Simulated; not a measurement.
Species: neutral europium. Configuration: [Kr] 4d10 4f7 5s1 5p6 6s2 5d1 (not the ground configuration). Calculated with a radial shooting solver on a logarithmic mesh with Libxc functionals: Dirac Kohn-Sham, LDA (Slater exchange, Perdew-Wang correlation), spin-unpolarised, spherical densities, finite nucleus; open shells are shared between the two j in proportion to 2j + 1; Fermi nuclear charge, rms radius 5.1115 fm.

Radial electron density D(r) = 4 pi r^2 rho(r):

r (bohr),D(r) (e/bohr)
0.001087,4.478
0.001473,7.323
0.002013,11.91
0.002728,18.68
0.003727,28.67
0.005051,41.65
0.0069,57.51
0.009352,72.82
0.01278,83.66
0.01731,85.23
0.02365,78.96
0.03206,75.91
0.0438,88.18
0.05936,107.3
0.08109,106.3
0.1099,86.70
0.1501,87.98
0.2035,96.61
0.278,64.44
0.3767,39.97
0.5147,47.42
0.6975,35.92
0.9529,16.88
1.291,10.16
1.764,5.742
2.391,2.331
3.267,1.104
4.427,0.5987
6.048,0.1867
8.197,0.02629
11.2,0.001222

D(r) has 4 maxima, at r = 0.0156, 0.0691, 0.192, 0.531 bohr, and minima at 0.0301, 0.127, 0.380 bohr, inside which lie 2.02, 11.23, 29.26 electrons.

Run time: the run behind this took 0.21 s of wall time on one thread of Arm Neoverse N1. The host was shared with other jobs, which can slow a run.
